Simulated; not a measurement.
Input (CCSD(T)/6-31G*):

Input:
```yaml
crystal:
  periodic: [false, false, false]
  atoms:
    - {symbol: Ge, position_ang: [-0.00000000, 0.00000000, -0.00000000]}
    - {symbol: H, position_ang: [-0.88257558, -1.24273075, -0.02355332]}
    - {symbol: H, position_ang: [-0.63495431, 1.38589484, 0.00161732]}
    - {symbol: H, position_ang: [1.51752989, -0.14316410, 0.02193600]}
basis:
  gaussian:
    orbitals: 6-31G*
total_charge: 1
magnetization: {spin_polarized: false}
correlation: {method: ccsd_t, electrons: outside_noble_gas}
```

Output:

```
WARN dft: RAYON_NUM_THREADS=1 ignored (pool sized by the plan → 1); use --threads N
Functional definition: HF
integrals: 0.01 GiB planned
406 factors; integrals over basis functions are off by at most 4.1e-4 eV
mean field: 0.08 GiB planned
mean field evaluation 1: about -56504.1874 eV, gradient 7.9e0 eV
mean field evaluation 2: about -56504.1873 eV, gradient 7.9e0 eV
mean field evaluation 4: about -56504.4660 eV, gradient 1.1e0 eV
mean field evaluation 8: about -56504.4670 eV, gradient 1.9e-6 eV
mean field -56504.46700015 eV, -2076.5008621523 hartree, gradient 3.1e-6 eV, S^2 0.000000; 0 other end points of the search recorded, 0 dependent functions left out
14 core orbitals not correlated
reference -56504.46700015 eV, -2076.5008621523 hartree; 3, 3 occupied and 24, 24 virtual orbitals, 406 factors
second order -1.70529397 eV of doubles, -0.00000000 eV of singles
coupled cluster: 0.05 GiB planned
cycle   1  -2.09131342 eV  change   -3.9e-1 eV  update   4.9e-2
cycle   2  -2.26276706 eV  change   -1.7e-1 eV  update   1.9e-2
cycle   3  -2.26496988 eV  change   -2.2e-3 eV  update   3.3e-3
cycle   4  -2.26571019 eV  change   -7.4e-4 eV  update   7.3e-4
cycle   5  -2.26571123 eV  change   -1.0e-6 eV  update   2.5e-4
cycle   6  -2.26563770 eV  change    7.4e-5 eV  update   5.3e-5
cycle   7  -2.26566312 eV  change   -2.5e-5 eV  update   1.3e-5
cycle   8  -2.26566136 eV  change    1.8e-6 eV  update   2.8e-6
perturbative correction -0.03600108 eV, -0.0013230153 hartree
Total energy: -56506.76866259 eV, -2076.5854466869 hartree
```
